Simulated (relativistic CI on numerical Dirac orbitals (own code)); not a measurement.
## Energy levels of Bh⁹⁺

Calculated at this level of theory: Dirac-Coulomb-Breit CI, separate exchange-only KLI orbitals for each configuration, a model potential for QED, unscaled Slater integrals (own radial code, finite nucleus).

Configuration list (outside the closed core [Xe] 4f14): 5d10.5f12.6s2.6p6, 5d10.5f14.6s2.6p4, 5d10.5f13.6s2.6p5, 5d10.5f12.6s2.6p5.6d, 5d10.5f13.6s2.6p4.6d, 5d10.5f14.6s.6p5, 5d10.5f14.6p6, 5d10.5f13.6s2.6p4.7s, 5d10.5f11.6s2.6p6.6d, 5d10.5f13.6s.6p6, 5d10.5f12.6s2.6p5.6f, 5d10.5f13.6s2.6p4.7p, 5d10.5f12.6s.6p6.6d, 5d10.5f11.6s2.6p6.7s, 5d10.5f13.6s.6p5.6d, 5d9.5f13.6s2.6p6. Levels of other configurations are missing.

| No. | Configuration | Term | J | E (cm⁻¹) | % | Next component (%) | Landé g |
| --- | --- | --- | --- | --- | --- | --- | --- |
| 41 | 5d10.5f13.6s2.6p4.6d | 3D° | 1 | 369759 | 28 | 21 1P° | 1.230 |
| 42 | 5d10.5f13.6s2.6p4.6d | 3D° | 3 | 370239 | 21 | 21 3F° | 1.195 |
| 43 | 5d10.5f13.6s2.6p4.6d | 3F° | 2 | 370268 | 38 | 20 3D° | 0.912 |
| 44 | 5d10.5f13.6s2.6p4.6d | 5G° | 6 | 370892 | 35 | 26 3H° | 1.195 |
| 45 | 5d10.5f13.6s2.6p4.6d | 3D° | 1 | 373146 | 35 | 22 3P° | 1.017 |
| 46 | 5d10.5f13.6s2.6p4.6d | 3G° | 5 | 373632 | 27 | 19 3H° | 1.161 |
| 47 | 5d10.5f13.6s2.6p4.6d | 3D° | 2 | 376631 | 22 | 20 3F° | 1.155 |
| 48 | 5d10.5f13.6s2.6p4.6d | 3G° | 4 | 376636 | 27 | 17 3F° | 1.102 |
| 49 | 5d10.5f13.6s2.6p4.6d | 3F° | 3 | 377519 | 26 | 15 3D° | 1.102 |
| 50 | 5d10.5f13.6s2.6p4.6d | 3I° | 7 | 381372 | 58 | 30 5H° | 1.177 |
| 51 | 5d10.5f13.6s2.6p4.6d | 5I° | 8 | 382884 | 69 | 28 3K° | 1.212 |
| 52 | 5d10.5f13.6s2.6p4.6d | 3P° | 2 | 384435 | 43 | 23 3D° | 1.289 |
| 53 | 5d10.5f13.6s2.6p4.6d | 3G° | 3 | 388378 | 32 | 17 5G° | 0.905 |
| 54 | 5d10.5f13.6s2.6p4.6d | 3P° | 1 | 388504 | 40 | 18 3D° | 1.324 |
| 55 | 5d10.5f13.6s2.6p4.6d | 3H° | 6 | 388694 | 41 | 25 5G° | 1.166 |
| 56 | 5d10.5f13.6s2.6p4.6d | 3F° | 4 | 388867 | 36 | 22 1G° | 1.152 |
| 57 | 5d10.5f13.6s2.6p4.6d | 3F° | 3 | 389126 | 20 | 20 3D° | 1.116 |
| 58 | 5d10.5f13.6s2.6p4.6d | 3G° | 5 | 390220 | 28 | 19 1H° | 1.147 |
| 59 | 5d10.5f13.6s2.6p4.6d | 3F° | 2 | 391348 | 17 | 17 5P° | 1.220 |
| 60 | 5d10.5f13.6s2.6p4.6d | 3P° | 0 | 391859 | 53 | 22 5D° |  |
| 61 | 5d10.5f13.6s2.6p4.6d | 5H° | 7 | 392694 | 54 | 35 3I° | 1.217 |
| 62 | 5d10.5f13.6s2.6p4.6d | 3D° | 1 | 392799 | 27 | 22 5P° | 1.335 |
| 63 | 5d10.5f13.6s2.6p4.6d | 3D° | 2 | 393099 | 31 | 22 3P° | 1.230 |
| 64 | 5d10.5f13.6s2.6p4.6d | 3H° | 6 | 394252 | 43 | 34 5G° | 1.222 |
| 65 | 5d10.5f13.6s2.6p4.6d | 3G° | 4 | 394255 | 20 | 20 3F° | 1.083 |
| 66 | 5d10.5f13.6s2.6p4.6d | 5G° | 2 | 394554 | 37 | 28 3F° | 0.745 |
| 67 | 5d10.5f13.6s2.6p4.6d | 3H° | 5 | 395183 | 27 | 23 1H° | 1.079 |
| 68 | 5d10.5f13.6s2.6p4.6d | 3F° | 3 | 395841 | 26 | 19 3D° | 1.157 |
| 69 | 5d10.5f13.6s2.6p4.6d | 3F° | 4 | 396569 | 21 | 18 3G° | 1.081 |
| 70 | 5d10.5f13.6s2.6p4.6d | 3D° | 3 | 397115 | 34 | 20 3F° | 1.196 |
| 71 | 5d10.5f13.6s2.6p4.6d | 3G° | 5 | 397706 | 37 | 22 5F° | 1.195 |
| 72 | 5d10.5f13.6s2.6p4.6d | 3F° | 4 | 398175 | 25 | 15 3G° | 1.126 |
| 73 | 5d10.5f13.6s2.6p4.6d | 3F° | 2 | 399362 | 25 | 19 1D° | 0.897 |
| 74 | 5d10.5f13.6s2.6p4.6d | 3F° | 3 | 399644 | 33 | 31 3D° | 1.173 |
| 75 | 5d10.5f13.6s2.6p4.6d | 3D° | 1 | 399864 | 22 | 22 3P° | 0.992 |
| 76 | 5d10.5f13.6s2.6p4.6d | 3F° | 4 | 399949 | 34 | 20 1G° | 1.144 |
| 77 | 5d10.5f13.6s2.6p4.6d | 3P° | 0 | 400438 | 44 | 43 5D° |  |
| 78 | 5d10.5f12.6s2.6p5.6d | 5G° | 6 | 400536 | 65 | 17 5H° | 1.273 |
| 79 | 5d10.5f13.6s2.6p4.6d | 3H° | 5 | 402098 | 24 | 18 3I° | 1.045 |
| 80 | 5d10.5f13.6s2.6p4.6d | 5F° | 1 | 403304 | 36 | 34 3D° | 0.512 |
| 81 | 5d10.5f13.6s2.6p4.6d | 3D° | 3 | 403676 | 19 | 17 3G° | 1.073 |
| 82 | 5d10.5f13.6s2.6p4.6d | 3G° | 4 | 404242 | 33 | 23 3F° | 1.096 |
| 83 | 5d10.5f13.6s2.6p4.6d | 5F° | 2 | 404265 | 30 | 18 3F° | 1.031 |
| 84 | 5d10.5f13.6s2.6p4.6d | 3I° | 6 | 405159 | 26 | 20 3K° | 1.021 |
| 85 | 5d10.5f13.6s2.6p4.6d | 3G° | 3 | 407690 | 26 | 15 5G° | 0.993 |
| 86 | 5d10.5f13.6s2.6p4.6d | 3H° | 4 | 408624 | 21 | 12 3F° | 1.100 |
| 87 | 5d10.5f12.6s2.6p5.6d | 5D° | 4 | 409511 | 18 | 14 3F° | 1.199 |
| 88 | 5d10.5f12.6s2.6p5.6d | 5F° | 5 | 410583 | 34 | 21 5G° | 1.241 |
| 89 | 5d10.5f13.6s2.6p4.6d | 3P° | 1 | 412153 | 30 | 20 5P° | 1.510 |
| 90 | 5d10.5f13.6s2.6p4.6d | 3G° | 5 | 412715 | 23 | 13 5H° | 1.098 |
| 91 | 5d10.5f12.6s2.6p5.6d | 5G° | 6 | 413723 | 24 | 14 5d10.5f13.6s2.6p4.6d 3H° | 1.172 |
| 92 | 5d10.5f13.6s2.6p4.6d | 3D° | 2 | 414028 | 21 | 19 3F° | 1.219 |
| 93 | 5d10.5f12.6s2.6p5.6d | 5H° | 7 | 414593 | 32 | 28 5I° | 1.173 |
| 94 | 5d10.5f13.6s2.6p4.6d | 3D° | 3 | 415494 | 31 | 16 3F° | 1.178 |
| 95 | 5d10.5f13.6s2.6p4.6d | 3H° | 6 | 416598 | 22 | 18 5d10.5f12.6s2.6p5.6d 3I° | 1.106 |
| 96 | 5d10.5f13.6s2.6p4.6d | 3D° | 2 | 416648 | 25 | 23 3P° | 1.274 |
| 97 | 5d10.5f12.6s2.6p5.6d | 3F° | 4 | 417331 | 31 | 28 5D° | 1.277 |
| 98 | 5d10.5f13.6s2.6p4.6d | 3P° | 1 | 417700 | 28 | 17 5P° | 1.380 |
| 99 | 5d10.5f12.6s2.6p5.6d | 3F° | 3 | 419211 | 25 | 22 3D° | 1.207 |
| 100 | 5d10.5f12.6s2.6p5.6d | 3L° | 9 | 420250 | 53 | 31 5L° | 1.128 |
| 101 | 5d10.5f13.6s2.6p4.6d | 3P° | 2 | 420339 | 20 | 16 3D° | 1.210 |
| 102 | 5d10.5f12.6s2.6p5.6d | 5F° | 5 | 420664 | 26 | 21 5G° | 1.211 |
| 103 | 5d10.5f12.6s2.6p5.6d | 3K° | 8 | 420722 | 38 | 24 5K° | 1.111 |
| 104 | 5d10.5f12.6s2.6p5.6d | 5G° | 6 | 421573 | 22 | 14 3H° | 1.149 |
| 105 | 5d10.5f12.6s2.6p5.6d | 3H° | 4 | 421668 | 28 | 20 3G° | 1.010 |
| 106 | 5d10.5f13.6s2.6p4.6d | 3F° | 3 | 421702 | 23 | 15 5D° | 1.146 |
| 107 | 5d10.5f12.6s2.6p5.6d | 5H° | 7 | 421768 | 33 | 25 3I° | 1.174 |
| 108 | 5d10.5f13.6s2.6p4.6d | 3G° | 5 | 422245 | 17 | 14 1H° | 1.103 |
| 109 | 5d10.5f13.6s2.6p4.6d | 3D° | 2 | 422858 | 19 | 13 1D° | 1.238 |
| 110 | 5d10.5f12.6s2.6p5.6d | 3G° | 5 | 423030 | 32 | 18 5F° | 1.184 |

Energies count from the lowest computed level; ° marks odd parity.

The mean weight of the leading LS term, summed over parents, in these 70 levels is 31 %, and that of the leading jj configuration (from the same eigenvectors) 70 %, so jj coupling describes them better and the LS labels are nominal.

At this charge transitions that keep the count of f electrons are usually good to a few per cent. Terms inside the open d or f shell come out 10 to 20 % too wide with unscaled integrals. Levels and lines within the n = 5 or 6 shells can be off by up to 10 % or somewhat more, and those that change n by about 2 %, since core polarisation is missing. Levels that differ in their count of f electrons can be misplaced by several ten thousand cm⁻¹, since the correlation energy of f electrons is missing or only estimated; rates across such gaps can be off by orders of magnitude. The computed lowest level isn't the tabulated ground level, which NIST ASD gives as 5f12 3H6; for such ions that label comes from theory and may be the wrong one.

LS names give the leading component of a level, which can be under half, so a name can repeat, a term be missing and a line seem to break the LS rules.

The run behind this took 7.3 s of wall time on one thread (processor not recorded).
